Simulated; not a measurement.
Consider the isomerisation: `C1[O][GeH2][SiH2]1` → `O[SiH]1[CH2][GeH2]1`.

Computed with an electronic-structure code on PBE0-D4/def2-TZVP structures; ΔE is electronic, products minus reactants. CCSD(T)/CBS is the MP2 limit (def2-TZVPP, def2-QZVPP) plus CCSD(T) − MP2 in def2-TZVPP, frozen cores. DFT in def2-TZVPP. For Ge outer-core shells are correlated without core-valence functions, which leaves a few kJ/mol of doubt a bond. Scalar relativity is left out up to krypton. One conformer a species, not always the lowest.

| level | ΔE (kJ/mol) | difference from CCSD(T)/CBS |
| --- | --- | --- |
| r2SCAN-D4 | -87.1 | 0.5 |
| B97M-V | -83.9 | 3.7 |
| CAM-B3LYP-D4 | -75.2 | 12.4 |
| PBE | -77.6 | 10.0 |
| BLYP | -74.3 | 13.3 |
| r2SCAN | -87.2 | 0.4 |
| MP2/def2-SVP | -64.2 | 23.4 |
| CCSD(T)/def2-TZVPP | -81.2 | 6.4 |
| SCS-MP2/def2-QZVPP | -83.5 | 4.1 |
| HF/CBS(def2) | -70.3 | 17.3 |
| CCSD(T)/CBS | -87.6 | 0 |

Largest T1 diagnostic among the species: 0.013.

In def2-TZVPP, CCSD(T) changes the Hartree–Fock value by −10.9 kJ/mol (the triples alone add −0.3 kJ/mol) and MP2 changes it by −20.3 kJ/mol. Leaving LDA and LC-ωPBE aside and taking each functional with its dispersion term where it has one, the values, not all of them listed here, spread over 18.0 kJ/mol, from r2SCAN0-D4 to ωB97X-V. LDA lies −5.7 kJ/mol from PBE without D4.

CCSD(T)/CBS has its own doubt, a few kJ/mol and more with outer-core shells, so smaller differences from it don't rank the levels.

Wall times of runs on species here (10 atoms): LC-wPBE/def2-TZVPP single point (2 runs), 1.4 to 2.8 s each; B3LYP-D4/def2-TZVPP single point (2 runs), 2.5 to 4.7 s each; B97M-V/def2-TZVPP single point (2 runs), 4.1 to 8.5 s each; PBE0-D4/def2-TZVP vibrational analysis (2 runs), 73 s to 2.2 min each. They ran on 4 threads of Arm Neoverse V1 or Intel Xeon 6975P-C. The hosts were shared with other jobs. The program was a development build.
